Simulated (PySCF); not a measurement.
Several structures and their simulated spectra, in scrambled order.

A. `C(C)(=O)/N=C/C=C\F`
B. SMILES c1cccc(-c2occp2)c1
C. SMILES C(=C)N(C)[SiH](P)P
D. `C1C(F)C1`

Spectrum 1. $^{1}$H NMR (500 MHz, computed): δ 6.17 (m, 1H), 6.03 (m, 1H), 4.09 (m, 1H), 3.94 (m, 1H), 2.78 (s, 3H), 1.24 (m, 4H). $^{13}$C{$^{1}$H} NMR (computed): δ 145.5 (CH), 87.3 (CH2), 34.2 (CH3).

Spectrum 2. $^{1}$H NMR (500 MHz, computed): δ 4.59 (dtt, J = 70.1, 6.8, 2.6 Hz, 1H), 0.90 (m, 2H), 0.46 (m, 2H). $^{13}$C{$^{1}$H} NMR (computed): δ 71.1 (CH, d, J = 282.3 Hz), 6.8 (CH2, d, J = 8.5 Hz).

Spectrum 3. $^{1}$H NMR (500 MHz, computed): δ 8.38 (m, 1H), 7.36 (m, 1H), 5.71 (m, 1H), 2.08 (s, 3H). $^{13}$C{$^{1}$H} NMR (computed): δ 179.5 (C), 170.1 (CH), 147.1 (CH), 120.7 (CH), 27.2 (CH3).

Spectrum 4. $^{1}$H NMR (500 MHz, computed): δ 8.42 (m, 2H), 8.07 (m, 1H), 7.65 (m, 2H), 7.51 (m, 1H), 7.44 (m, 1H). $^{13}$C{$^{1}$H} NMR (computed): δ 205.5 (C), 152.6 (CH), 139.2 (C), 134.4 (CH), 134.1 (CH), 132.9 (CH), 128.3 (CH).

All values are calculated (PySCF 2.14.0 with density-fitted response routines): J couplings at B3LYP/pcJ-1, shieldings: GIAO PBE0/pcSseg-1, GFN2-xTB geometry. Non-relativistic Hamiltonian, no solvent, one averaged value for each set of equivalent atoms, one computed conformer.

Referencing at the same level of theory: $^{1}$H and $^{13}$C vs TMS. Multiplet labels drop J under 1 Hz and among equivalent protons, and merge close values. Unscaled 3J(H,H) run several per cent high. Splittings of carbon signals by F and P are missing where no couplings were computed. Where no couplings were computed, multiplicities follow the n + 1 count of equivalent neighbours, and m marks all less simple cases (inequivalent or close neighbours, rings, F or P nearby). One-bond C–F couplings are unscaled and too large by tens of Hz. Shifts are as computed. Against solution values, carbons near 30 ppm lie about +3 ppm off and those near 130 ppm about +5 ppm. Of 1211 compounds with measured shifts, 218 miss one by over three times the rms of a fit or turn the order of signals round; such compounds aren't used in these exercises.

Which spectrum belongs to which compound?

Results:

1–C, 2–D, 3–A, 4–B.

- Spectrum 1 (C): 3 $^{13}$C signals; δC 145.5 is an alkene carbon bearing nitrogen; δC 87.3 is a β carbon of an enol-ether or enamine type C=C.
- Spectrum 2 (D): 2 $^{13}$C signals; δC 71.1 is a three-membered-ring carbon; δC 6.8 is a three-membered-ring carbon.
- Spectrum 3 (A): 5 $^{13}$C signals; δC 179.5 is an amide carbonyl carbon; δC 120.7 is an alkene CH.
- Spectrum 4 (B): 7 $^{13}$C signals; δC 134.4 is an aromatic CH; δC 134.1 is an aromatic CH.

Wall times: B3LYP/pcJ-1 indirect spin-spin coupling (9 atoms), 18 s; PBE0/pcSseg-1 NMR shielding (4 runs, 9 to 18 atoms), 6.7 to 50 s each. They ran on one thread of Arm Neoverse V1 or Arm Neoverse V2 (where recorded). This isn't a like-for-like benchmark. Some hosts were shared with other jobs.
